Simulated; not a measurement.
Reactions of C2H9AlSn, SMILES `[CH3][SnH]([CH3])[AlH2]`.

Gas-phase electronic energies from the program, PBE0-D4/def2-TZVP geometries. CBS: MP2 limit from def2 TZ/QZ plus the TZ coupled-cluster correction, frozen cores. This one scheme is used for every species, atoms too. Double bonds are as drawn, so ΔE can hold a change between cis and trans. No spin–orbit coupling; open shells (•) take unrestricted orbitals. Spin–orbit coupling would lower the free atoms: a little for Al, C; strongly for Sn. Elements past krypton have def2 core potentials. For Sn, Te outer-core shells are correlated without core-valence functions, so the limit isn't a true one: a few kJ/mol of doubt a bond, and 10 to 20 or more in all where bonds break to atoms. Each species was taken in one conformer, which may not be the lowest.

(1) Order these by ΔE at CCSD(T)/CBS, lowest first. (An estimate is asked.)
A. `[CH3][SnH]([CH3])[AlH2]` → `[CH3][SnH2][AlH2]` + `[CH2]` (triplet)
B. `[CH3][SnH]([CH3])[AlH2]` → Al• + 2 C• + 9 H• + Sn•
C. `[CH3][SnH]([CH3])[AlH2]` + `O/C=C\F` → `CO/C=C/F` + `[CH3][SnH2][AlH2]`
D. `[CH3][SnH]([CH3])[AlH2]` + H₂O → `[CH3][SnH]([CH3])[OH]` + `[AlH3]`
E. `[CH3][SnH]([CH3])[AlH2]` → `[CH3][Al]([CH3])[SnH3]`
F. `[CH3][SnH]([CH3])[AlH2]` + `CB(F)[SiH3]` → `CB(F)[SiH2][AlH2]` + `[CH3][SnH2][CH3]`
G. `[CH3][SnH]([CH3])[AlH2]` + `C1=COCC1` → `[AlH2][CH]1C=COC1` + `[CH3][SnH2][CH3]`
H. `[CH3][SnH]([CH3])[AlH2]` + `CB[TeH]` → `CB[Te][AlH2]` + `[CH3][SnH2][CH3]`

Largest T1 diagnostic: 0.018, for Al•.

## Answers

(1) H (-71.4 kJ/mol), E (-39.6 kJ/mol), D (+13.7 kJ/mol), F (+24.9 kJ/mol), G (+41.8 kJ/mol), C (+82.8 kJ/mol), A (+462.7 kJ/mol), B (+4089.2 kJ/mol).

Wall-clock times of runs on species here (3 to 13 atoms): PBE0-D4/def2-TZVP relaxation (16 runs), 0.8 s to 2.5 min each; PBE0-D4/def2-TZVP vibrational analysis (11 runs), 0.8 s to 3.1 min each. They ran on 2 to 4 threads of various AMD EPYC, Arm Neoverse and Intel Xeon processors (where recorded). Some hosts were shared, so the times are rough. The program was a development build.
